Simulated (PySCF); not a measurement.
HAlCl2 (SMILES [Cl][AlH][Cl]), singlet, geometry from GFN2-xTB (such geometries of metal compounds can be far from the true shape).

PySCF was given this input:
```python
from pyscf import gto, scf, dft, solvent

mol = gto.M(
    atom='''
Al   -0.410061   -0.462672    0.164351
H    -1.385366   -1.563110    0.555250
Cl    1.444473   -0.509083    0.971402
Cl   -1.049404    0.954839   -1.129745
''',
    basis='def2-svp',
    charge=0,
    spin=0,
    verbose=4,
)

mf = dft.RKS(mol)
mf.xc = 'pbe0'
mf = mf.PCM()
mf.with_solvent.method = 'IEF-PCM'
mf.with_solvent.eps = 35.688
mf.with_solvent.vdw_scale = 1.0
mf.kernel()
```

Q: What does this run give for the HOMO-LUMO gap, number of basis functions, HOMO energy, Mulliken (on the basis functions themselves) charges in atom order, nuclear repulsion energy?

A: 
| Property | Result |
|---|---|
| HOMO-LUMO gap | 8.68 eV |
| number of basis functions | 59 |
| HOMO energy | -8.55 eV |
| Mulliken (on the basis functions themselves) charges in atom order | Al1 0.85, H2 -0.23, Cl3 -0.31, Cl4 -0.31 |
| nuclear repulsion energy | 168.8225 Eh |
